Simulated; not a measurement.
Species: neutral beryllium. Configuration: [He] 2s1 3s1 (not the ground configuration). Calculated with a radial shooting solver on a logarithmic mesh with Libxc functionals: non-relativistic Kohn-Sham, LDA (Slater exchange, VWN5 correlation), spin-unpolarised, spherical densities, point nucleus.

Local quantities along the radius. ELF = 1/(1 + alpha^2) is the electron localisation function; alpha = (tau - tau_W)/tau_unif compares the Pauli kinetic energy density with that of the uniform gas; 4 pi r^2 rho is in e/bohr; r v_xc is r times the local exchange-correlation potential (hartree bohr); -r V(r) is the screened charge that the Kohn-Sham potential presents (atomic units).

r (bohr)	ELF	alpha	4 pi r^2 rho	r v_xc	-r V(r)
0.01255	1.000	5.284e-07	0.06189	-0.04033	3.939
0.01595	1.000	8.815e-07	0.09734	-0.05082	3.923
0.02028	1.000	1.483e-06	0.1520	-0.06389	3.901
0.02578	1.000	2.524e-06	0.2351	-0.08007	3.874
0.03278	1.000	4.353e-06	0.3593	-0.09997	3.838
0.04167	1.000	7.644e-06	0.5410	-0.1242	3.793
0.05297	1.000	0.00001373	0.7993	-0.1534	3.736
0.06734	1.000	0.00002536	1.153	-0.1879	3.663
0.0856	1.000	0.00004857	1.613	-0.2280	3.571
0.1088	1.000	0.00009734	2.173	-0.2733	3.459
0.1383	1.000	0.0002066	2.791	-0.3226	3.322
0.1759	1.000	0.0004714	3.376	-0.3735	3.163
0.2236	1.000	0.001177	3.791	-0.4223	2.983
0.2842	1.000	0.003296	3.880	-0.4637	2.788
0.3613	1.000	0.01065	3.538	-0.4910	2.587
0.4593	0.998	0.04117	2.798	-0.4974	2.384
0.5886	0.958	0.2083	1.830	-0.4769	2.175
0.7482	0.410	1.199	1.010	-0.4334	1.969
0.9512	0.034	5.332	0.5326	-0.3899	1.770
1.209	0.034	5.365	0.4119	-0.3956	1.613
1.537	0.459	1.087	0.4698	-0.4523	1.495
1.954	0.960	0.2047	0.4928	-0.5043	1.372
2.484	0.852	0.4170	0.3852	-0.5149	1.222
3.158	0.112	2.814	0.2193	-0.4785	1.042
4.015	0.009	10.27	0.1267	-0.4474	0.8739
5.104	0.079	3.419	0.1389	-0.5066	0.7946
6.488	0.883	0.3638	0.1711	-0.5939	0.7528
8.248	0.998	0.04010	0.1402	-0.6165	0.6811
10.49	1.000	0.005098	0.06578	-0.5414	0.5586
13.33	1.000	0.0006889	0.01596	-0.3884	0.3910
16.94	1.000	0.00008668	0.001814	-0.2183	0.2185

On this mesh the ELF has minima near r = 1.1, 4.0 bohr, which separate the shells, and maxima near 2.0 (0.96).

Self-consistent cycle (total energy in hartree, residual of the potential): 1: -14.196778, 2e-01; 2: -14.199589, 1e-01; 3: -14.201805, 1e-02; 4: -14.201814, 4e-04; 5: -14.201814, 1e-04; 6: -14.201814, 3e-05; 7: -14.201814, 7e-07; 8: -14.201814, 2e-07; 9: -14.201814, 6e-08; 10: -14.201814, 3e-08; 11: -14.201814, 3e-09; 12: -14.201814, 1e-10.

Time and hardware: the calculation behind this needed 0.05 s on one thread (processor not recorded).
